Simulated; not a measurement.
Values are calculated unless marked as measured or tabulated.
Charge is removed step by step from the 7p up level of neutral moscovium, starting from [Rn] 5f14 6d10 7s2 7p(up 3, down 0). Level of theory: scalar-relativistic Kohn-Sham, PBE, spin-polarised, spherical densities, finite nucleus; Fermi nuclear charge, rms radius 6.1 fm (estimated from 0.836 A^(1/3) + 0.57 fm) (a radial shooting solver on a logarithmic mesh with Libxc functionals).

[
 {"removed (e)": "0", "E - E(0) (eV)": "0.000", "eigenvalue (eV)": "-4.790", "E minus straight line (eV)": "0.000"},
 {"removed (e)": "0.125", "E - E(0) (eV)": "0.645", "eigenvalue (eV)": "-5.544", "E minus straight line (eV)": "-0.345"},
 {"removed (e)": "0.25", "E - E(0) (eV)": "1.386", "eigenvalue (eV)": "-6.313", "E minus straight line (eV)": "-0.595"},
 {"removed (e)": "0.375", "E - E(0) (eV)": "2.223", "eigenvalue (eV)": "-7.097", "E minus straight line (eV)": "-0.748"},
 {"removed (e)": "0.5", "E - E(0) (eV)": "3.159", "eigenvalue (eV)": "-7.894", "E minus straight line (eV)": "-0.802"},
 {"removed (e)": "0.625", "E - E(0) (eV)": "4.196", "eigenvalue (eV)": "-8.703", "E minus straight line (eV)": "-0.756"},
 {"removed (e)": "0.75", "E - E(0) (eV)": "5.334", "eigenvalue (eV)": "-9.525", "E minus straight line (eV)": "-0.607"},
 {"removed (e)": "0.875", "E - E(0) (eV)": "6.576", "eigenvalue (eV)": "-10.358", "E minus straight line (eV)": "-0.356"},
 {"removed (e)": "1", "E - E(0) (eV)": "7.922", "eigenvalue (eV)": "-11.201", "E minus straight line (eV)": "0.000"}
]

Removing the whole electron costs 7.922 eV by Delta-SCF, against 4.790 eV from minus the eigenvalue at the starting occupation. Slater's transition state (half an electron removed) gives 7.894 eV. Integrating minus the eigenvalue over the occupation (Janak's theorem) gives 7.928 eV. In this scalar-relativistic scheme the density is built from large components alone, so the theorem holds only approximately. The mean slope of the eigenvalue, de/dn, is 6.41 eV per electron.

Timing: 9 timed runs behind this took 0.5 to 0.53 s of wall time each (median 0.51 s), on one thread (processor not recorded).
